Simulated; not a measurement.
Reactions of `FC#[C][GeH2][SiH3]`.

Computed with an electronic-structure code on PBE0-D4/def2-TZVP structures; ΔE is electronic, products minus reactants. CCSD(T)/CBS adds triple-zeta CCSD(T) − MP2 to the extrapolated MP2 energy (def2 sets, frozen cores). This one scheme is used for every species, atoms too. DFT in def2-TZVPP. B3LYP here is the variant with VWN-RPA as its local correlation; programs differ in this. Open shells (•) are unrestricted, without spin–orbit coupling. Spin–orbit coupling would lower the free atoms: a little for C, F, Si; clearly for Ge. For Ge outer-core shells are correlated without core-valence functions, so the limit isn't a true one: a few kJ/mol of doubt a bond, and 10 to 20 or more in all where bonds break to atoms. Scalar relativity is left out up to krypton. One conformer a species, not always the lowest.

```json
{"reaction": "`FC#[C][GeH2][SiH3]` + H₂ → `C#[C][GeH2][SiH3]` + H–F", "CCSD(T)/CBS(def2) (kJ/mol)": "-162"}
{"reaction": "`FC#[C][GeH2][SiH3]` + `CCCl` → `FC#CCCCl` + `[SiH3][GeH3]`", "CCSD(T)/CBS(def2) (kJ/mol)": "50"}
{"reaction": "`FC#[C][GeH2][SiH3]` + `C#CO` → `C#C[O][GeH2][SiH3]` + `C#CF`", "CCSD(T)/CBS(def2) (kJ/mol)": "-15"}
{"reaction": "`FC#[C][GeH2][SiH3]` + `OB(O)O` → `OB(O)O[SiH3]` + `FC#[C][GeH3]`", "CCSD(T)/CBS(def2) (kJ/mol)": "?"}
{"reaction": "`FC#[C][GeH2][SiH3]` + CH₄ → `[CH3][GeH2][C]#CF` + SiH₄", "CCSD(T)/CBS(def2) (kJ/mol)": "30"}
{"reaction": "`FC#[C][GeH2][SiH3]` + H₂ → `FC#[C][GeH3]` + SiH₄", "CCSD(T)/CBS(def2) (kJ/mol)": "-2"}
{"reaction": "`FC#[C][GeH2][SiH3]` + CH₃SH → `C[S][GeH2][SiH3]` + `C#CF`", "CCSD(T)/CBS(def2) (kJ/mol)": "?"}
{"reaction": "`FC#[C][GeH2][SiH3]` + CH₃NH₂ → `C[NH][GeH2][SiH3]` + `C#CF`", "CCSD(T)/CBS(def2) (kJ/mol)": "28"}
{"reaction": "`FC#[C][GeH2][SiH3]` → `FC#[C][GeH3]` + `[SiH2]`", "CCSD(T)/CBS(def2) (kJ/mol)": "?"}
{"reaction": "`FC#[C][GeH2][SiH3]` → 2 C• + F• + Ge• + 5 H• + Si•", "CCSD(T)/CBS(def2) (kJ/mol)": "3352"}
```

(1) Fill in the missing values. (Estimate.)

Largest T1 diagnostic: 0.014, for `[SiH2]`.

## Answers

(1) The calculation gave: `FC#[C][GeH2][SiH3]` + `OB(O)O` → `OB(O)O[SiH3]` + `FC#[C][GeH3]`: -70.7 kJ/mol; `FC#[C][GeH2][SiH3]` + CH₃SH → `C[S][GeH2][SiH3]` + `C#CF`: -23.6 kJ/mol; `FC#[C][GeH2][SiH3]` → `FC#[C][GeH3]` + `[SiH2]`: +254.0 kJ/mol.

Wall-clock times of runs on species here (2 to 13 atoms): PBE0-D4/def2-TZVPP single point (21 runs), 0.05 to 6.5 s each on 2 to 4 threads; PBE0-D4/def2-TZVP relaxation (21 runs), 0.15 to 42 s each on 2 to 4 threads; CCSD(T)/def2-TZVPP single point (21 runs), 0.1 s to 5.3 min each on 2 to 4 threads, plus one NVIDIA H100 GPU for one of the runs; PBE0-D4/def2-TZVP vibrational analysis (16 runs), 0.15 s to 9.3 min each on 2 to 4 threads. They ran on various AMD EPYC, Arm Neoverse and Intel Xeon processors (where recorded). Some hosts and some GPUs were shared with other jobs. The program was a development build.
